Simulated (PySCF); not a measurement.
Intended: C5H12BO3 (SMILES [CH2]OB(OCC)OCC), doublet, geometry from GFN2-xTB, HF/STO-3G in PySCF.

PySCF was given this input:
```python
from pyscf import gto, scf

mol = gto.M(
    atom='''
C    -1.96268390    3.61730774   -0.59654867
O     0.15799783    2.18367497   -0.39873110
B     0.31054021   -0.36066377    0.15331227
O    -1.59208706   -2.05618120   -0.08215970
C    -4.06773341   -1.51591951   -0.91432734
C    -5.95006199   -1.71970983    1.25751991
O     2.55914450   -1.33659371    0.89188451
C     4.75913070    0.16492018    1.15218429
C     6.04290369    0.62493921   -1.38506960
H    -1.78114703    5.19738595   -1.86420566
H    -3.17014623    3.76945080    1.03784666
H    -4.13480253    0.40371434   -1.73447734
H    -4.51883418   -2.90294561   -2.38476963
H    -5.51221390   -0.33519886    2.71115156
H    -5.85085186   -3.59270787    2.09336409
H    -7.85375314   -1.38691810    0.56323795
H     4.27796714    1.97823887    2.03145254
H     6.01264796   -0.89152241    2.41345098
H     4.78554847    1.68589392   -2.61422824
H     6.48629654   -1.16859435   -2.28188356
H     7.77681528    1.69009493   -1.10800242
''',
    basis='sto-3g',
    spin=1,
    verbose=4,
)

mf = scf.UHF(mol)
mf.kernel()
mf.analyze()
```

The log (banner, timings and long lists left out):

```
spin density of  2 B =      0.92703
spin density of  3 O =     -0.00034
spin density of  4 C =      0.02606
spin density of  5 C =      1.76084
spin density of  6 O =      0.06354
spin density of  7 C =     -1.83668
spin density of  8 C =     -1.76453
spin density of  9 H =     -0.02463
spin density of  10 H =     -0.00745
spin density of  11 H =     -0.01785
spin density of  12 H =     -0.01498
spin density of  13 H =     -0.91727
spin density of  14 H =     -0.91761
spin density of  15 H =     -0.91878
spin density of  16 H =      0.92383
spin density of  17 H =      0.92332
spin density of  18 H =      0.91672
spin density of  19 H =      0.91693
spin density of  20 H =      0.91817
 ** Mulliken pop alpha/beta on meta-lowdin orthogonal AOs **
 ** Mulliken pop       alpha | beta **
In total            36.00000 | 35.00000
 ** Mulliken atomic charges   ( Nelec_alpha | Nelec_beta ) **
charge of  0C =      0.18112  (     2.92086      2.89802 )
charge of  1O =      0.00069  (     4.01008      3.98923 )
charge of  2B =      0.04025  (     2.94339      2.01636 )
charge of  3O =      0.03975  (     3.97996      3.98030 )
charge of  4C =      0.17685  (     2.92460      2.89854 )
charge of  5C =      0.06069  (     3.85007      2.08923 )
charge of  6O =     -0.06084  (     4.06219      3.99865 )
charge of  7C =      0.04899  (     2.05716      3.89384 )
charge of  8C =      0.06295  (     2.08626      3.85079 )
charge of  9H =     -0.08878  (     0.53207      0.55670 )
charge of  10H =     -0.08894  (     0.54075      0.54819 )
charge of  11H =     -0.09437  (     0.53826      0.55611 )
charge of  12H =     -0.08618  (     0.53560      0.55058 )
charge of  13H =     -0.02361  (     0.05317      0.97044 )
charge of  14H =     -0.02260  (     0.05250      0.97011 )
charge of  15H =     -0.02212  (     0.05167      0.97045 )
charge of  16H =     -0.02492  (     0.97437      0.05055 )
charge of  17H =     -0.02532  (     0.97432      0.05100 )
charge of  18H =     -0.02532  (     0.97102      0.05430 )
charge of  19H =     -0.02467  (     0.97080      0.05387 )
charge of  20H =     -0.02364  (     0.97090      0.05273 )
Dipole moment(X, Y, Z, Debye): -1.28840, -0.09050, -0.15478
```

### Question
Find the mistake and give the fix.

### Answer
Coordinates in bohr were typed where the program reads ångström. The run doesn't converge: `SCF not converged.`. Mend: convert the coordinates to ångström or declare the unit.
```diff
     atom='''
-C    -1.96268390    3.61730774   -0.59654867
-O     0.15799783    2.18367497   -0.39873110
-B     0.31054021   -0.36066377    0.15331227
-O    -1.59208706   -2.05618120   -0.08215970
-C    -4.06773341   -1.51591951   -0.91432734
-C    -5.95006199   -1.71970983    1.25751991
-O     2.55914450   -1.33659371    0.89188451
-C     4.75913070    0.16492018    1.15218429
-C     6.04290369    0.62493921   -1.38506960
-H    -1.78114703    5.19738595   -1.86420566
-H    -3.17014623    3.76945080    1.03784666
-H    -4.13480253    0.40371434   -1.73447734
-H    -4.51883418   -2.90294561   -2.38476963
-H    -5.51221390   -0.33519886    2.71115156
-H    -5.85085186   -3.59270787    2.09336409
-H    -7.85375314   -1.38691810    0.56323795
-H     4.27796714    1.97823887    2.03145254
-H     6.01264796   -0.89152241    2.41345098
-H     4.78554847    1.68589392   -2.61422824
-H     6.48629654   -1.16859435   -2.28188356
-H     7.77681528    1.69009493   -1.10800242
+C    -1.03860759    1.91419682   -0.31567996
+O     0.08360885    1.15555103   -0.21099941
+B     0.16433080   -0.19085505    0.08112936
+O    -0.84249619   -1.08808423   -0.04347704
+C    -2.15255182   -0.80219006   -0.48384119
+C    -3.14863721   -0.91003125    0.66545088
+O     1.35424095   -0.70729493    0.47196496
+C     2.51842351    0.08727200    0.60970967
+C     3.19776692    0.33070359   -0.73294727
+H    -0.94254242    2.75033820   -0.98649515
+H    -1.67756914    1.99470746    0.54920480
+H    -2.18804327    0.21363643   -0.91784588
+H    -2.39126407   -1.53617266   -1.26196574
+H    -2.91693798   -0.17737960    1.43467962
+H    -3.09613747   -1.90117913    1.10776057
+H    -4.15602718   -0.73392545    0.29805269
+H     2.26380272    1.04683893    1.07499839
+H     3.18175628   -0.47177334    1.27714326
+H     2.53240319    0.89213664   -1.38339001
+H     3.43240031   -0.61839350   -1.20752078
+H     4.11531342    0.89435972   -0.58632963
 ''',
```
The mended run converges to -440.04332 Eh.
